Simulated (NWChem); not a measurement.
|  | SMILES | formula | geometry optimised at |
|---|---|---|---|
| A | C[N](C)[InH2] | C2H8InN | PBE0/def2-SVP |
| B | [Br][In]([OH])[CH3] | CH4BrInO | PBE0/def2-SVP |
| C | I[Se]Cl | SeICl | PBE0/def2-SVP |
| D | [Cd]([Cl])[SiH3] | CdSiH3Cl | PBE0/def2-SVP |

Problem. Rank by dipole moment, lowest first, as NWChem gives it at HCTH/407/def2-SVP; def2 core potentials past Kr. Flexible species stand in one conformer each, which need not be the lowest.

Solution. A (0.32 D), C (1.01 D), B (1.98 D), D (2.54 D)
